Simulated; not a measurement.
Relaxation of a periodic cell of 23 atoms, ZrC$_{18}$Cl$_{4}$ (surface graphene monolayer, adsorbate ZrCl4), to a largest force component of 0.03 eV/Å in at most 60 steps.

Level of theory: DFT PBEsol, scalar-relativistic, plane waves, PAW. Settings: PAW set soft_1, cutoff 420 eV, k mesh 2x2x1, gaussian smearing 0.02 eV, no spin polarisation.

```xyz
23
Lattice="7.3980 0.0000 0.0000 -3.6990 6.4069 0.0000 0.0000 0.0000 13.0000" Properties=species:S:1:pos:R:3:forces:R:3
C 0.000 0.000 1.000 0.34 -0.28 -0.12
C 1.233 0.712 1.000 -0.19 0.03 -0.28
C -1.233 2.136 1.000 0.19 -0.15 -0.03
C 0.000 2.847 1.000 -0.32 0.33 -0.19
C -2.466 4.271 1.000 0.40 -0.05 -0.16
C -1.233 4.983 1.000 -0.49 0.14 -0.46
C 2.466 0.000 1.000 0.17 -0.12 -0.20
C 3.699 0.712 1.000 -0.29 0.26 0.02
C 1.233 2.136 1.000 0.53 -0.07 -0.42
C 2.466 2.847 1.000 -0.44 0.12 -0.18
C 0.000 4.271 1.000 0.37 -0.30 -0.30
C 1.233 4.983 1.000 -0.26 0.09 -0.17
C 4.932 0.000 1.000 0.39 -0.08 0.01
C 6.165 0.712 1.000 -0.38 0.13 0.02
C 3.699 2.136 1.000 0.32 -0.24 0.03
C 4.932 2.847 1.000 -0.24 0.09 0.04
C 2.466 4.271 1.000 0.22 -0.21 -0.50
C 3.699 4.983 1.000 -0.23 0.29 -0.33
Zr 0.843 3.759 4.500 -0.07 0.05 0.03
Cl -0.968 5.004 3.724 0.22 -0.13 1.15
Cl 0.670 1.571 3.724 -0.04 0.19 1.10
Cl 2.824 4.705 3.724 -0.18 -0.08 1.15
Cl 0.843 3.759 6.830 0.00 0.00 -0.20
```

Task: Where does it end, and by what steps?

Result: The run converged. The force dipped under the threshold on the way, but the program's further checks kept it going. Limits of this set-up: slab without dipole correction, no dispersion correction for a molecule that may bind weakly, PAW files made for another functional, a typed lattice constant that wasn't relaxed here. After 22 steps the energy has fallen by 0.878 eV; Cl21 moved furthest, 1.12 Å.

```csv
step,energy less start (eV),largest force component (eV/Å),accepted
0,0.0000,1.149,yes
1,-0.5286,0.451,yes
2,-0.7462,0.239,yes
3,-0.8196,0.210,yes
4,-0.8413,0.346,yes
5,-0.8579,0.263,yes
6,-0.8615,0.087,yes
7,-0.8630,0.034,yes
8,-0.8653,0.054,yes
9,-0.8675,0.076,yes
10,-0.8669,0.203,no
11,-0.8707,0.049,yes
12,-0.8731,0.080,yes
13,-0.8746,0.132,yes
14,-0.8759,0.084,yes
15,-0.8768,0.015,yes
16,-0.8768,0.015,yes
17,-0.8775,0.018,yes
18,-0.8777,0.072,yes
19,-0.8781,0.032,yes
20,-0.8641,0.444,no
21,-0.8782,0.020,yes
22,-0.8784,0.010,yes
```

```xyz
23
Lattice="7.3980 0.0000 0.0000 -3.6990 6.4069 0.0000 0.0000 0.0000 13.0000" Properties=species:S:1:pos:R:3
C 0.030 -0.008 0.794
C 1.250 0.706 0.794
C -1.203 2.128 0.793
C 0.017 2.842 0.793
C -2.436 4.264 0.793
C -1.216 4.978 0.793
C 2.496 -0.008 0.793
C 3.716 0.707 0.794
C 1.263 2.128 0.793
C 2.483 2.842 0.792
C 0.030 4.264 0.794
C 1.250 4.978 0.795
C 4.962 -0.007 0.795
C 6.182 0.707 0.794
C 3.729 2.128 0.794
C 4.949 2.842 0.794
C 2.496 4.264 0.792
C 3.716 4.978 0.792
Zr 0.757 3.783 5.235
Cl -0.515 5.557 4.466
Cl -0.131 1.787 4.472
Cl 2.940 4.005 4.499
Cl 0.737 3.783 7.548
```

Whether the end is a true minimum wasn't checked by a vibrational analysis.

Run time: 4.2 min on 2 threads of Intel(R) Xeon(R) Processor @ 2.50GHz (Skylake/Cascade Lake) (shared host), peak memory 0.97 GiB.
